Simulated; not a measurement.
Reactions of H8N2OSSi2, SMILES `N[SiH2]S[SiH](N)O`.

Gas-phase electronic energies from the program, PBE0-D4/def2-TZVP geometries. CCSD(T)/CBS is the MP2 limit (def2-TZVPP, def2-QZVPP) plus CCSD(T) − MP2 in def2-TZVPP, frozen cores. This one scheme is used for every species. No spin–orbit coupling; open shells (•) take unrestricted orbitals. For Ge outer-core shells are correlated without core-valence functions, which leaves a few kJ/mol of doubt a bond. Scalar relativity is left out up to krypton. One conformer a species, not always the lowest.

Task: Order these by ΔE at CCSD(T)/CBS, lowest first. (Estimate.)
A. `N[SiH2]S[SiH](N)O` → `N[SiH2][S]`• + `N[SiH]O`•
B. `N[SiH2]S[SiH](N)O` + `C[O][GeH]([OH])[Cl]` → `N[SiH2]S[SiH](N)Cl` + `C[O][GeH]([OH])[OH]`
C. `N[SiH2]S[SiH](N)O` + `[OH][GeH3]` → `N[SiH2][O][GeH3]` + `N[SiH](O)S`
D. `N[SiH2]S[SiH](N)O` → `[OH]`• + `N[SiH]S[SiH2]N`•
E. `N[SiH2]S[SiH](N)O` → `N[SiH](O)S` + `N[SiH]`
F. `N[SiH2]S[SiH](N)O` + H–F → `N[SiH](O)F` + `N[SiH2]S`
G. `N[SiH2]S[SiH](N)O` + H₂ → `N[SiH2]S[SiH2]N` + H₂O
H. `N[SiH2]S[SiH](N)O` + `N[SiH](F)S` → `N[Si@H](F)S[Si@@H](N)O` + `N[SiH2]S`

Result: F (-69.5 kJ/mol), C (-34.8 kJ/mol), H (+9.5 kJ/mol), B (+46.1 kJ/mol), G (+98.2 kJ/mol), E (+244.7 kJ/mol), A (+434.2 kJ/mol), D (+570.9 kJ/mol).

Largest T1 diagnostic: 0.017, for `N[SiH2][S]`•.

Wall-clock times of runs on species here: PBE0-D4/def2-TZVP vibrational analysis (14 runs), 0.15 s to 3.4 min each. They ran on 2 to 4 threads of various AMD EPYC, Arm Neoverse and Intel Xeon processors (where recorded). Some shared hosts; development build.
